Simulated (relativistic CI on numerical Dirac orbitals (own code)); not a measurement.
## Sensitivity of the levels of Cf VII to α and to the nuclear radius

Calculated at this level of theory: Dirac-Coulomb-Breit CI, orbitals from a KLI potential per configuration, derivatives by finite differences, unscaled Slater integrals, QED left out (own radial code, finite nucleus).

CI space (outside the closed core [Rn]): 5f6, 5f5 7s, 5f4 7s2. The list is cut by size and lacks configurations that can hold low levels.

With x = (α/α₀)² − 1 an excitation energy changes as ω = ω₀ + qx; K = 2q/ω₀ is the relative enhancement. Terms are leading LS components, so labels can repeat. The field-shift factor is F = δν/δ⟨r²⟩ for the transition from the lowest level.

Lowest level 5f6 7F_0.

```
    Level  ω₀ (cm⁻¹)  q (cm⁻¹)      K  F (GHz/fm²)
 5f6 7F_1     4825.5      9588   3.97         3.39
 5f6 7F_2     9337.2     15900   3.41         5.81
 5f6 7F_3    13166.4     19640   2.98          7.4
 5f6 7F_4    16406.6     21810   2.66         8.47
 5f6 7F_5    19017.7     22490   2.37         9.03
 5f6 7F_0    20434.8     12500   1.22         6.58
 5f6 7F_6    20502.8     19570   1.91         8.44
 5f6 5D_1    28193.2     17880   1.27         9.24
 5f6 5L_6    30404.5      9230  0.607         7.14
 5f6 5D_2    35388.6     20900   1.18         11.1
 5f6 5G_2    35751.6      9615  0.538         8.06
 5f6 5H_3    37213.1     11440  0.615         8.74
 5f6 5L_7    37350.6     15900  0.851           10
 5f6 5H_5    37939.3     14560  0.767         9.71
 5f6 5H_4    38800.8     14590  0.752         9.85
 5f6 5L_6    39422.1     20260   1.03         11.5
 5f6 5D_3    41373.6     20060   0.97         11.8
 5f6 5L_8    41600.7     19610  0.943         11.7
5f6 5L_10    43323.8     17460  0.806         11.3
 5f6 5G_4    44164.8     14450  0.654         10.6
 5f6 5L_9    44210.9     21630  0.978         12.6
 5f6 5D_0    45401.8     20360  0.897         12.5
 5f6 5G_2    45685.0     15000  0.657           11
```

At this charge configurations can still be misplaced by up to about 7 % of their energy. Terms inside the open d or f shell come out 10 to 20 % too wide with unscaled integrals. Levels and lines within the n = 5 or 6 shells can be off by up to 10 % or somewhat more, and those that change n by about 2 %, since core polarisation is missing.
